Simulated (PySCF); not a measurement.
Mean harmonic wavenumber (cm⁻¹) of eight compounds of closed-shell metals: PBE-D3(BJ) beside B3LYP-D3(BJ), computed with PySCF for isolated molecules in the bases named; differences from unrounded values. The eight are the first of their class met in an unordered collection, after screening for sound electronic states; none was chosen by its value. Each level has its own optimised geometry.

```json
[
 {"molecule": "Al2(mu-H)2(F)4 (Al2F4H2), SMILES [F][AlH][F].[F][AlH][F] (of the two monomers; the molecule is their bridged dimer), neutral, multiplicity 1", "basis": "def2-SVP", "B3LYP-D3(BJ)": "698"},
 {"molecule": "CH₅FGaNO, SMILES C[O][Ga]([NH2])[F]", "basis": "def2-SVP", "B3LYP-D3(BJ)": "1248"},
 {"molecule": "Al(Me)2(OH)(OH2) (C2H9AlO2), SMILES O.[CH3][Al]([CH3])[OH] (of its parts, which are bonded in the computed structure), neutral, multiplicity 1", "basis": "def2-SVP", "B3LYP-D3(BJ)": "1336"},
 {"molecule": "Al(H)(Cl)(NMe2) (C₂H₇AlClN), SMILES [Cl][AlH][N](C)C", "basis": "def2-SVP", "B3LYP-D3(BJ)": "1326"},
 {"molecule": "C2H7NZn, SMILES [CH2]([Zn][NH2])C", "basis": "def2-SVP", "B3LYP-D3(BJ)": "1434"},
 {"molecule": "Zn(F)(Et) (C2H5FZn), SMILES C[CH2][Zn][F]", "basis": "def2-SVP", "B3LYP-D3(BJ)": "1385"},
 {"molecule": "Al(H)(OH)2(AsH3) (AlAsH₆O₂), SMILES [AsH3].[OH][AlH][OH] (of its parts, which are bonded in the computed structure), neutral, multiplicity 1", "basis": "def2-SVP", "B3LYP-D3(BJ)": "1057"},
 {"molecule": "Ga(H)2(Me)(NH3) (CH₈GaN), SMILES N.[GaH2][CH3] (of its parts, which are bonded in the computed structure), neutral, multiplicity 1", "basis": "def2-SVP", "B3LYP-D3(BJ)": "1414"}
]
```

Estimate the PBE-D3(BJ) values and say how PBE-D3(BJ) differs from B3LYP-D3(BJ) over the set. (Estimate from the structure and the level; the computed values follow.)


```tsv
molecule	PBE-D3(BJ)	difference
Al2(mu-H)2(F)4 (Al2F4H2), SMILES [F][AlH][F].[F][AlH][F] (of the two monomers; the molecule is their bridged dimer), neutral, multiplicity 1	673	-25
CH₅FGaNO, SMILES C[O][Ga]([NH2])[F]	1220	-28
Al(Me)2(OH)(OH2) (C2H9AlO2), SMILES O.[CH3][Al]([CH3])[OH] (of its parts, which are bonded in the computed structure), neutral, multiplicity 1	1305	-32
Al(H)(Cl)(NMe2) (C₂H₇AlClN), SMILES [Cl][AlH][N](C)C	1289	-37
C2H7NZn, SMILES [CH2]([Zn][NH2])C	1402	-31
Zn(F)(Et) (C2H5FZn), SMILES C[CH2][Zn][F]	1353	-32
Al(H)(OH)2(AsH3) (AlAsH₆O₂), SMILES [AsH3].[OH][AlH][OH] (of its parts, which are bonded in the computed structure), neutral, multiplicity 1	1030	-27
Ga(H)2(Me)(NH3) (CH₈GaN), SMILES N.[GaH2][CH3] (of its parts, which are bonded in the computed structure), neutral, multiplicity 1	1382	-32
```
PBE-D3(BJ) lies below B3LYP-D3(BJ) in 8 and above it in 0 of the eight; the mean signed difference is -30 and the largest -37 cm⁻¹.
